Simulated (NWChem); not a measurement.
```csv
,SMILES,formula,geometry optimised at
A,CN=C,C2H5N,PBE0/def2-SVP
B,C1COC1,C3H6O,PBE0/def2-SVP
C,C=C1CCC1,C5H8,PBE0/def2-SVP
D,CCC#N,C3H5N,PBE0/def2-SVP
```

Rank by dipole moment, lowest first, as NWChem gives it at B3LYP/def2-SVPD. Flexible species stand in one conformer each, which need not be the lowest.

C (0.58 D), A (1.49 D), B (1.97 D), D (4.12 D)
